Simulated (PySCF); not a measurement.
C5H6O2, SMILES [C@H]1(OC=C1)C(C)=O.

Geometry: PBE0-D3(BJ)/def2-SVP. The structure was generated by enumeration; whether it is a known compound was not checked. One conformer was computed; it need not be the lowest.

Method: TDA-M06-2X/def2-SVPD (PySCF 2.14.0).

Vertical excitations. Isolated molecule, no solvent.

Computed lowest excited states:
| state | energy (eV) | λ (nm) | f | main pairs |
|---|---|---|---|---|
| S1 | 4.21 | 294 | 0.002 | HOMO−1→LUMO 72 %, HOMO→LUMO 12 % |
| S2 | 5.79 | 214 | 0.033 | HOMO→LUMO 79 %, HOMO−1→LUMO 12 % |
| S3 | 6.81 | 182 | 0.031 | HOMO→LUMO+1 82 % |
| S4 | 6.97 | 178 | 0.102 | HOMO→LUMO+2 75 % |
| S5 | 7.31 | 170 | 0.025 | HOMO−1→LUMO+1 41 %, HOMO−1→LUMO+2 31 %, HOMO−1→LUMO 8 % |
| S6 | 7.44 | 167 | 0.051 | HOMO→LUMO+4 41 %, HOMO→LUMO+3 34 % |
| S7 | 7.52 | 165 | 0.012 | HOMO→LUMO+4 41 %, HOMO→LUMO+3 32 % |
| S8 | 7.77 | 159 | 0.068 | HOMO−1→LUMO+1 26 %, HOMO−1→LUMO+2 23 %, HOMO→LUMO+5 17 %, HOMO−1→LUMO+3 15 % |
| S9 | 8.02 | 155 | 0.010 | HOMO→LUMO+5 57 %, HOMO→LUMO+3 13 % |
| S10 | 8.11 | 153 | 0.012 | HOMO−2→LUMO 54 %, HOMO−1→LUMO+4 13 % |
| T1 | 3.75 | 331 | 0 | HOMO−1→LUMO 71 %, HOMO→LUMO 12 % |
| T2 | 4.29 | 289 | 0 | HOMO→LUMO+2 39 %, HOMO→LUMO 31 %, HOMO→LUMO+1 15 % |
| T3 | 5.70 | 217 | 0 | HOMO→LUMO 46 %, HOMO→LUMO+2 20 %, HOMO→LUMO+1 11 % |
| T4 | 6.11 | 203 | 0 | HOMO−2→LUMO 51 %, HOMO−4→LUMO 16 % |
Triplets are in the Tamm–Dancoff approximation.
